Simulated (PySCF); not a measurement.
Ranking problems on computed properties.

Each SMILES stands for a single optimised conformer of the isolated species, non-relativistic unless stated. Electronic properties by PySCF.

Dipoles, sizes and rotational constants follow the conformer. The torsions of the flexible species, by atom-mapped SMILES:
- `[CH3:1][C:2](=[O:3])[O:4][C@@:5]12[CH2:6][C@H:7]3[C@@H:8]1[C@@:9]3([CH3:10])[CH2:11]2`: C1–C2–O4–C5 178°, C2–O4–C5–C6 -162°
- `[NH2:1][Si@:2]([SiH3:3])([PH2:4])[C:5]([F:6])([F:7])[F:8]`: N1–Si2–C5–F6 167°, H–N1–Si2–Si3 -150°, H–N1–Si2–Si3 67°, H–P4–Si2–N1 -173°, H–P4–Si2–N1 94°
- `[CH3:1][c:2]1[n:3][cH:4][n:5][n:6][c:7]1[CH:8]([CH3:9])[CH3:10]`: N6–C7–C8–C9 -77°
- `[CH3:1][CH2:2]/[CH:3]=[C:4](/[O:5][CH3:6])[C:7](=[O:8])[F:9]`: C1–C2–C3–C4 99°, C3–C4–O5–C6 0°, C3–C4–C7–O8 -6°
- `[CH2:1]=[CH:2][CH2:3][n:4]1[cH:5][c:6]([C:7]([F:8])([F:9])[F:10])[n:11][n:12]1`: C1–C2–C3–N4 124°, C2–C3–N4–C5 -62°, C5–C6–C7–F8 -13°
- `[O:1]=[C:2]([CH2:3][CH2:4][SiH3:5])[CH2:6][SiH2:7][F:8]`: O1–C2–C3–C4 17°, C2–C3–C4–Si5 -43°, O1–C2–C6–Si7 84°, C2–C6–Si7–F8 69°
- `[CH3:1][C@@H:2]([OH:3])/[CH:4]=[CH:5]\[CH:6][F:7]`: C1–C2–C4–C5 80°, C4–C5–C6–F7 -1°, H–O3–C2–C1 58°
- `[CH2:1]=[CH:2][CH2:3][n:4]1[cH:5][n:6][n:7][c:8]1[CH2:9][CH3:10]`: C1–C2–C3–N4 -129°, C2–C3–N4–C5 -94°, N7–C8–C9–C10 -95°

The conformers of `C#C[SiH2][SiH2][Si@@H](O)OCC`, `C/N=C/[C@H]1CCCS1` and `CO[C@@H]1CCC[C@@H]1C(=O)F` aren't listed.

Question: Rank by HOMO–LUMO gap, lowest first (PBE0/pcSseg-1 at GFN2-xTB geometries).
A. `CC(=O)O[C@@]12C[C@H]3[C@@H]1[C@@]3(C)C2`
B. `CO[C@@H]1CCC[C@@H]1C(=O)F`
C. `N[Si@]([SiH3])(P)C(F)(F)F`
D. `CC/C=C(/OC)C(=O)F`
E. `C/N=C/[C@H]1CCCS1`
F. `CC(C)c1nncnc1C`
G. `C(O[Si@H](O)[SiH2][SiH2]C#C)C`

Answer: F (4.91 eV), D (5.55 eV), E (6.21 eV), C (6.66 eV), G (6.98 eV), A (7.46 eV), B (7.72 eV).

By how much do the two ends of that ranking differ?

By 2.81 eV, between `CO[C@@H]1CCC[C@@H]1C(=O)F` and `Cc1ncnnc1C(C)C`.

Question: Rank by dipole moment, lowest first (PBE0/pcSseg-1 at GFN2-xTB geometries).
A. `Cc1ncnnc1C(C)C`
B. `CC/C=C(/OC)C(=O)F`
C. `P[Si@]([SiH3])(C(F)(F)F)N`
D. `c1(C(F)(F)F)cn(nn1)CC=C`
E. `[SiH2](F)CC(CC[SiH3])=O`
F. `CC(=O)O[C@@]12C[C@H]3[C@@H]1[C@@]3(C)C2`

Answer: F (1.39 D), C (3.16 D), A (3.38 D), E (3.76 D), B (4.38 D), D (6.14 D).

By how much do the two ends of that ranking differ?

By 4.75 D, between `C=CCn1cc(C(F)(F)F)nn1` and `CC(=O)O[C@@]12C[C@H]3[C@@H]1[C@@]3(C)C2`.

Question: Rank by smallest rotational constant, lowest first (GFN2-xTB).
A. `N[Si@]([SiH3])(P)C(F)(F)F`
B. `C[C@@H](O)/C=C\[CH]F` [radical]
C. `C=CCn1cc(C(F)(F)F)nn1`
D. `CC1=CC[C@@H]1[SiH2-]`
E. `CC(=O)O[C@@]12C[C@H]3[C@@H]1[C@@]3(C)C2`
F. `CC/C=C(/OC)C(=O)F`

Answer: C (0.432 GHz), E (0.678 GHz), A (0.763 GHz), F (0.837 GHz), B (1.452 GHz), D (1.738 GHz).

Question: Rank by HOMO energy, highest first (PBE0/pcSseg-1 at GFN2-xTB geometries).
A. `CC1=NC=NN=C1C(C)C`
B. `O=C(CC[SiH3])C[SiH2]F`
C. `CCc1n(CC=C)cnn1`
D. `N[Si@]([SiH3])(P)C(F)(F)F`
E. `CO[C@@H]1CCC[C@@H]1C(=O)F`
F. `CC(=O)O[C@@]12C[C@H]3[C@@H]1[C@@]3(C)C2`
G. `C=CCn1cc(C(F)(F)F)nn1`
H. `C/N=C/[C@H]1CCCS1`

Answer: H (-6.28 eV), A (-6.62 eV), C (-6.99 eV), F (-7.10 eV), D (-7.34 eV), B (-7.56 eV), E (-7.75 eV), G (-8.21 eV).

By how much do the two ends of that ranking differ?

By 1.93 eV, between `C/N=C/[C@H]1CCCS1` and `C=CCn1cc(C(F)(F)F)nn1`.

Run times: 12 timed runs behind this (inputs of 15 to 23 atoms) needed 32 s to 3.2 min of wall time each (median 61 s), on one thread of various Arm Neoverse and Intel Xeon processors (where recorded). Some hosts were shared with other jobs, which can slow a run.
